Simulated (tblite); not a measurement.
C8H11 (doublet state).
Atom-mapped SMILES: `[CH3:1][C:2]1=[CH:3][CH:4]=[C:5][C:6]1([CH3:7])[CH3:8]` (hydrogens: H9, H10, H11 on C1; H12 on C3; H13 on C4; H14, H15, H16 on C7; H17, H18, H19 on C8)
Bond orders are those of one Lewis drawing.

Computed with GFN2-xTB (tblite), gas phase: L-BFGS steps from a force-field or distance-geometry start until the largest atomic force falls under 0.01 eV/Å.

Geometry at step 1:
```
atom  x, y, z in Å
C1      1.9695   -0.4073    0.1363
C2      0.7419    0.4003   -0.0423
C3      0.6770    1.7483   -0.1829
C4     -0.7355    2.1406   -0.3116
C5     -1.5116    1.0890   -0.2216
C6     -0.6701   -0.1215   -0.0442
C7     -0.8951   -0.7601    1.3165
C8     -0.9228   -1.1115   -1.1676
H9      2.2685   -0.3392    1.1907
H10     2.7387    0.0839   -0.4737
H11     1.8140   -1.4617   -0.1381
H12     1.4982    2.4316   -0.2146
H13    -1.0630    3.1432   -0.4272
H14    -0.4565   -0.1602    2.1309
H15    -0.4105   -1.7361    1.2748
H16    -1.9728   -0.8722    1.4425
H17    -1.9585   -1.4219   -1.0337
H18    -0.2653   -1.9877   -1.0801
H19    -0.8561   -0.6485   -2.1614
```

Question: Give the atomic forces at this geometry.

Answer: 
```json
{"atom": "C1", "Fx (eV/Å)": "0.000", "Fy (eV/Å)": "0.110", "Fz (eV/Å)": "0.074"}
{"atom": "C2", "Fx (eV/Å)": "-0.211", "Fy (eV/Å)": "1.545", "Fz (eV/Å)": "-0.464"}
{"atom": "C3", "Fx (eV/Å)": "-0.488", "Fy (eV/Å)": "-0.913", "Fz (eV/Å)": "-0.039"}
{"atom": "C4", "Fx (eV/Å)": "0.301", "Fy (eV/Å)": "0.913", "Fz (eV/Å)": "-0.007"}
{"atom": "C5", "Fx (eV/Å)": "0.719", "Fy (eV/Å)": "-0.413", "Fz (eV/Å)": "0.111"}
{"atom": "C6", "Fx (eV/Å)": "0.125", "Fy (eV/Å)": "-0.537", "Fz (eV/Å)": "0.022"}
{"atom": "C7", "Fx (eV/Å)": "-0.175", "Fy (eV/Å)": "-0.355", "Fz (eV/Å)": "0.149"}
{"atom": "C8", "Fx (eV/Å)": "-0.479", "Fy (eV/Å)": "-0.374", "Fz (eV/Å)": "-0.094"}
{"atom": "H9", "Fx (eV/Å)": "0.091", "Fy (eV/Å)": "-0.235", "Fz (eV/Å)": "-0.233"}
{"atom": "H10", "Fx (eV/Å)": "0.026", "Fy (eV/Å)": "-0.531", "Fz (eV/Å)": "0.185"}
{"atom": "H11", "Fx (eV/Å)": "0.243", "Fy (eV/Å)": "0.508", "Fz (eV/Å)": "0.047"}
{"atom": "H12", "Fx (eV/Å)": "0.101", "Fy (eV/Å)": "0.224", "Fz (eV/Å)": "0.009"}
{"atom": "H13", "Fx (eV/Å)": "0.019", "Fy (eV/Å)": "0.618", "Fz (eV/Å)": "-0.104"}
{"atom": "H14", "Fx (eV/Å)": "-0.365", "Fy (eV/Å)": "-0.251", "Fz (eV/Å)": "-0.405"}
{"atom": "H15", "Fx (eV/Å)": "-0.144", "Fy (eV/Å)": "-0.005", "Fz (eV/Å)": "0.409"}
{"atom": "H16", "Fx (eV/Å)": "0.190", "Fy (eV/Å)": "-0.158", "Fz (eV/Å)": "0.361"}
{"atom": "H17", "Fx (eV/Å)": "-0.005", "Fy (eV/Å)": "-0.345", "Fz (eV/Å)": "-0.213"}
{"atom": "H18", "Fx (eV/Å)": "-0.220", "Fy (eV/Å)": "0.345", "Fz (eV/Å)": "-0.215"}
{"atom": "H19", "Fx (eV/Å)": "0.272", "Fy (eV/Å)": "-0.147", "Fz (eV/Å)": "0.409"}
```

The largest, 1.63 eV/Å, acts on C2; the rms over all components is 0.393 eV/Å. The forces sum to zero within rounding, as they must for an isolated molecule in no field.

Question: Give the force on C2 in Eh/bohr and in nN.

Answer: 1.627 eV/Å ÷ 51.422 = 0.03164 Eh/bohr, and 1.627 eV/Å × 1.602 = 2.61 nN.

Question: How far is this geometry from the end of the optimisation?

Answer: 0.286 eV above it, and 0.268 Å rms away after alignment. The bonds farthest from their final lengths, with half the difference of the two atoms' forces along the bond (positive lengthens):

| bond | now (Å) | final (Å) | force along bond (eV/Å) |
| --- | --- | --- | --- |
| C2–C6 | 1.505 | 1.529 | +0.20 |
| C2=C3 | 1.357 | 1.341 | -1.24 |
| C7–H14 | 1.102 | 1.087 | -0.21 |
| C4–H13 | 1.061 | 1.073 | -0.09 |
| C6–C8 | 1.519 | 1.530 | +0.04 |
| C4=C5 | 1.310 | 1.321 | +0.41 |

The angle farthest from its final value is C6–C8–H17, 104.7° against 110.0°.

Of the 6 listed bonds off by 0.010 Å or more, this force points towards the final length in 5.

The cost below is that of the whole relaxation. Time: 0.63 s. Hardware: one thread of an Arm Neoverse V1, shared host.
